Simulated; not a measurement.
Reactions of CH₅BO₂Si, SMILES `B[SiH](O)C=O`.

Calculated with an electronic-structure code (gas phase, PBE0-D4/def2-TZVP geometries, no zero-point term in ΔE). CCSD(T)/CBS is the MP2 limit (def2-TZVPP, def2-QZVPP) plus CCSD(T) − MP2 in def2-TZVPP, frozen cores. This one scheme is used for every species, atoms too. DFT in def2-TZVPP. No spin–orbit coupling; open shells (•) take unrestricted orbitals. Spin–orbit coupling would lower the free atoms: a little for B, C, O, Si. Bonds to Ga are less sure, by a few kJ/mol each and by 10 to 20 or more in all where they break to atoms, as the def2 sets lack core-valence functions. Scalar relativity is left out up to krypton. One conformer a species, not always the lowest.

| reaction | CCSD(T)/CBS(def2) (eV) |
| --- | --- |
| `B[SiH](O)C=O` + `C[O][Al]1[CH2][NH]1` → `CO[SiH](O)C=O` + `[BH2][Al]1[CH2][NH]1` | 0.03 |
| `B[SiH](O)C=O` + CH₃OH → `B[SiH](O)OC` + `C=O` | -1.21 |
| `B[SiH](O)C=O` → B• + C• + 5 H• + 2 O• + Si• | 38.32 |
| `B[SiH](O)C=O` + CH₃OH → `CO[SiH](O)C=O` + BH₃ | -1.36 |
| `B[SiH](O)C=O` + `[SH][GaH2]` → `O=C[S][GaH2]` + `B[SiH2]O` | ? |
| `B[SiH](O)C=O` → `O=CBO[SiH3]` | -1.81 |
| `B[SiH](O)C=O` + `FC(F)(F)[SiH3]` → `B[SiH](O)F` + `O=CC(F)(F)[SiH3]` | -1.70 |
| `B[SiH](O)C=O` → `[SiH3]B1OCO1` | -1.52 |
| `B[SiH](O)C=O` → `OC[SiH]1BO1` | ? |
| `B[SiH](O)C=O` + H₂S → `O=C[SiH](O)S` + BH₃ | ? |

(1) Fill in the missing values. (An estimate is asked.)

Largest T1 diagnostic: 0.016, for `O=C[S][GaH2]`.

## Answers

(1) Computed: `B[SiH](O)C=O` + `[SH][GaH2]` → `O=C[S][GaH2]` + `B[SiH2]O`: -0.01 eV; `B[SiH](O)C=O` → `OC[SiH]1BO1`: -0.63 eV; `B[SiH](O)C=O` + H₂S → `O=C[SiH](O)S` + BH₃: -0.90 eV.

Wall-clock times of runs on species here (3 to 12 atoms): PBE0-D4/def2-TZVPP single point (19 runs), 0.25 to 4.2 s each; MP2/def2-QZVPP single point (15 runs), 6.5 to 29 s each; PBE0-D4/def2-TZVP relaxation (19 runs), 0.6 to 74 s each; CCSD(T)/def2-TZVPP single point (19 runs), 0.3 s to 5.5 min each. They ran on 2 to 4 threads of various Arm Neoverse and Intel Xeon processors (where recorded). Some hosts were shared with other jobs. The program was a development build.
